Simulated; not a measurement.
Results of a calculation; reference values are marked as such.
The einsteinium ion Es39+, configuration [Kr] 4d10 4f14.

Level of theory: Dirac Kohn-Sham, PBE, spin-unpolarised, spherical densities, finite nucleus; Fermi nuclear charge, rms radius 5.85 fm (estimated from 0.836 A^(1/3) + 0.57 fm) (a radial shooting solver on a logarithmic mesh with Libxc functionals).

Energy parts (hartree):
| part | energy |
|---|---|
| total | -33183.5169 |
| kinetic | 42558.1613 |
| electron-nucleus | -84280.6010 |
| Hartree | 9035.1646 |
| exchange-correlation | -496.2418 |

Orbitals (lengths in bohr, moments of r in powers of bohr; <r^-3> diverges for s and p1/2):
orbital  occ.  eigenvalue (hartree)  <r^-3>  small-component weight
1s1/2       2             -5143.896       -                1.51e-01
2s1/2       2             -1028.675       -                3.63e-02
2p1/2       2             -997.7773       -                3.65e-02
2p3/2       4             -793.6019   46350                2.99e-02
3s1/2       2             -301.2215       -                1.26e-02
3p1/2       2             -286.8072       -                1.26e-02
3p3/2       4             -238.6362   11940                1.07e-02
3d3/2       4             -215.9361    2145                1.06e-02
3d5/2       6             -206.5748    1576                1.01e-02
4s1/2       2             -113.5988       -                4.83e-03
4p1/2       2             -106.8684       -                4.74e-03
4p3/2       4             -93.44476    3409                4.01e-03
4d3/2       4             -82.79642   590.2                3.81e-03
4d5/2       6             -80.34155   422.5                3.65e-03
4f5/2       6             -66.41352   111.7                3.33e-03
4f7/2       8             -65.70919   103.7                3.26e-03

The highest occupied level is 4f7/2 at -1788.0 eV. Summed over all electrons, <r^2> = 3.696 bohr^2, which gives a Langevin (diamagnetic) susceptibility term of -2.93 x 10^-6 cm^3/mol. The density falls to 0.001 e/bohr^3 at r = 0.98 bohr.

Run time: the run behind this took 0.13 s on one thread (processor not recorded).
